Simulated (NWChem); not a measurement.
```tsv
	SMILES	formula	geometry optimised at
A	[NH2][Ge][Br]	GeNH2Br, singlet	PBE0/def2-SVP
B	[NH2][Sn][Br]	SnNH2Br, singlet	PBE0/def2-SVP
C	[Ag][Ag]	Ag2	PBE0/def2-SVP
D	[Si](N)Br	SiNH2Br, singlet	PBE0/def2-SVP
```

Question: Rank by static isotropic polarisability, lowest first, as NWChem gives it at CAM-B3LYP/def2-SVPD; def2 core potentials past Kr. Flexible species stand in one conformer each, which need not be the lowest.

Answer: D (61.9 bohr³), A (64.7 bohr³), B (74.7 bohr³), C (91.5 bohr³)
